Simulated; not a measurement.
Correlation energies from several functionals, in hartree. Species: Ca [Ar] 4s2; Sb3+ [Kr] 4d10 5s2; Mg5+ [He] 2s2 2p3. Calculated with a radial shooting solver on a logarithmic mesh with Libxc functionals: non-relativistic Kohn-Sham, LDA (Slater exchange, Perdew-Wang correlation), spin-polarised, spherical densities, point nucleus. Every spin shell is full or empty, so the densities are truly spherical. Functionals are evaluated on that one density, not self-consistently.

| functional | Ca | Sb3+ | Mg5+ |
|---|---|---|---|
| PW92 | -1.5762 | -4.7273 | -0.54952 |
| VWN5 | -1.5832 | -4.7480 | -0.55261 |
| Wigner | -1.0194 | -2.5873 | -0.28566 |
| LYP | -0.83307 | -2.4956 | -0.23956 |
| PW91 | -0.84569 | -2.8368 | -0.23617 |
| AM05 | -1.4320 | -4.4062 | -0.49189 |
| OP (B88) | -0.79646 | -2.4268 | -0.24332 |
| TPSS | -0.77813 | -2.6240 | -0.21116 |
| SCAN | -0.77392 | -2.6193 | -0.20897 |
| r2SCAN | -0.78132 | -2.6348 | -0.21062 |

Timing: 3 timed runs behind this took 0.08 to 0.2 s of wall time each, on one thread of Arm Neoverse V2. The hosts were shared with other jobs, which can slow a run.
